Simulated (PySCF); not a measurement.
All values below come from B3LYP-D3(BJ)/def2-TZVP // B3LYP-D3(BJ)/def2-SVP in PySCF 2.14.0. All species are isolated molecules in the gas phase. One relaxed conformer stands for a flexible species; it need not be the lowest. B3LYP has the VWN-RPA correlation part, as in Gaussian. Delta-SCF ions had no search for a lower state. 

Reference species: [B(CH3)3(CH3CN)] (neutral, multiplicity 1).

The vertical ionisation energy (Delta-SCF) comes out as 8.99 eV. The HOMO is -6.96 eV and the S1 oscillator strength comes out as 0.000. The HOMO–LUMO gap comes out as 6.27 eV.

Changed species: [B(CH3)3(O(CH3)2)] (adduct with O(CH3)2; the reference has adduct with CH3CN).

Problem. Predict the effect on the vertical ionisation energy (Delta-SCF), HOMO, S1 oscillator strength and HOMO–LUMO gap.

Solution. the vertical ionisation energy (Delta-SCF) goes up by 0.50 eV, to 9.49 eV; the HOMO drops by 0.50 eV, to -7.46 eV; the S1 oscillator strength rises by 0.012, to 0.012; the HOMO–LUMO gap rises by 1.71 eV, to 7.98 eV.
